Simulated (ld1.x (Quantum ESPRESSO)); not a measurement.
# LDA (PZ) ultrasoft dataset for H (Z = 1), non-relativistic all-electron reference.

hydrogen, ultrasoft, made with ld1.x (Quantum ESPRESSO) 7.5 (LDA (PZ), non-relativistic). Core none, reference 1s1. Waves: 1s (bound): rcut 1.40, rcutus 1.55 bohr; 1s channel at 1.35 Ry: rcut 1.40, rcutus 1.55 bohr. Local part: all-electron potential smoothed inside 1.15 bohr (lloc = -2). Core correction: none. Augmentation charge: built from norm-conserving waves at rcut, not smoothed further.

All-electron outer shells of the reference configuration (LDA (PZ), non-relativistic, ld1.x):

| shell | level (eV) | outermost node (bohr) | outermost maximum (bohr) |
| --- | --- | --- | --- |
| 1s | -6.36 | – | 1.05 |

(1) What does a ghost test show?

(2) Is the overlap operator S = 1 + Σ q|β⟩⟨β| positive definite (Bessel basis up to 400 Ry)?

Answers

(1) No extra level below or beside the all-electron valence levels (s, p, d, f tested). The logarithmic derivative shows an extra or strongly shifted pseudo pole above the reference energy (s near 1.53 Ry).

(2) Yes: its lowest eigenvalue is 1.00 (s channel).

The run behind this took 0.28 s (wall time) on one thread (processor not recorded).
